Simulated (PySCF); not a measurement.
Ionisation energy of Pa⁶⁴⁺ by level of theory

Pa⁶⁴⁺ [Ar] 3d9 (2D) → Pa⁶⁵⁺ [Ar] 3d8 (3F), as a difference of total energies. Calculation: PySCF 2.14, in an uncontracted even-tempered set (17 s from 18 bohr⁻², ratio 2.5; 13 p from 24 bohr⁻², ratio 2.5; 7 d from 24 bohr⁻², ratio 2.5; 4 f from 98 bohr⁻², ratio 2.7; 3 g from 150 bohr⁻², ratio 2.7); the spin-free X2C one-electron Hamiltonian (Gaussian nucleus). Correlated levels: outer shells: [Ne] frozen; virtual orbitals above 40 to 60 times the deepest correlated orbital energy dropped. The calculations carry no spin-orbit coupling.

| method | ionisation energy (eV) |
| --- | --- |
| UHF | 7417.1 |
| LDA | 7415.9 |
| PBE | 7414.6 |
| PBE0 | 7415.8 |
| r2SCAN | 7414.3 |
| r2SCANh | 7414.8 |
| PW91 | 7415.2 |
| MP2 (outer shells) | 7418.9 |
| SCS-MP2 (outer shells) | 7418.6 |

Spin-orbit coupling is strong in these open shells (close to jj coupling). The scalar numbers leave it out and a first-order estimate fails, so it can dominate the gap to the real levels.

Breit and QED terms and the two-electron picture change are absent.

For comparison: 7341 ± 24 eV (theoretical estimate listed by NIST; NIST Atomic Spectra Database, ionization energies).
